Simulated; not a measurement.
Reactions of `C[Si](O)(F)Cl`.

Isolated molecules relaxed with PBE0-D4/def2-TZVP; ΔE leaves out vibrations. CCSD(T)/CBS adds triple-zeta CCSD(T) − MP2 to the extrapolated MP2 energy (def2 sets, frozen cores). This one scheme is used for every species. DFT in def2-TZVPP. Elements past krypton have def2 core potentials. For Br, Te outer-core shells are correlated without core-valence functions, which leaves a few kJ/mol of doubt a bond. Scalar relativity is left out up to krypton. Each species was taken in one conformer, which may not be the lowest.

| reaction | MP2/CBS(def2) (kJ/mol) | B2PLYP (kJ/mol) | CCSD(T)/CBS(def2) (kJ/mol) |
| --- | --- | --- | --- |
| `C[Si](O)(F)Cl` → `CCl` + `O[Si]F` | 349 | 317 | 330 |
| `C[Si](O)(F)Cl` + BH₃ → `B[Si](C)(F)Cl` + H₂O | 143 | 144 | 137 |
| `C[Si](O)(F)Cl` + `CO[Si](S)(Cl)Cl` → `CO[Si](C)(O)F` + `S[Si](Cl)(Cl)Cl` | 11 | 11 | 11 |
| `C[Si](O)(F)Cl` → `O[SiH](Cl)CF` | 295 | 280 | 284 |
| `C[Si](O)(F)Cl` + H₂S → `C[Si](O)(S)Cl` + H–F | 81 | 99 | 88 |
| `C[Si](O)(F)Cl` → `F[Si]Cl` + CH₃OH | 403 | 366 | 380 |
| `C[Si](O)(F)Cl` + H–F → `C[Si](O)(F)F` + HCl | -44 | -57 | -50 |
| `C[Si](O)(F)Cl` + `CN[SiH](F)Br` → `CN[Si](O)(F)Cl` + `C[SiH](F)Br` | 8 | 7 | 7 |
| `C[Si](O)(F)Cl` + H₂Te → `C[Si](O)(F)[TeH]` + HCl | 46 | 57 | 50 |
| `C[Si](O)(F)Cl` + NH₃ → `C[Si](N)(O)Cl` + H–F | 84 | 94 | 87 |

Largest T1 diagnostic: 0.015, for `O[Si]F`.

Wall times of runs on species here: PBE0-D4/def2-TZVP relaxation (24 runs), 0.6 s to 2.3 min each. They ran on 2 to 4 threads of various AMD EPYC, Arm Neoverse and Intel Xeon processors (where recorded), plus one NVIDIA H100 GPU for 2 of the runs. Some shared hosts and GPUs; development build.
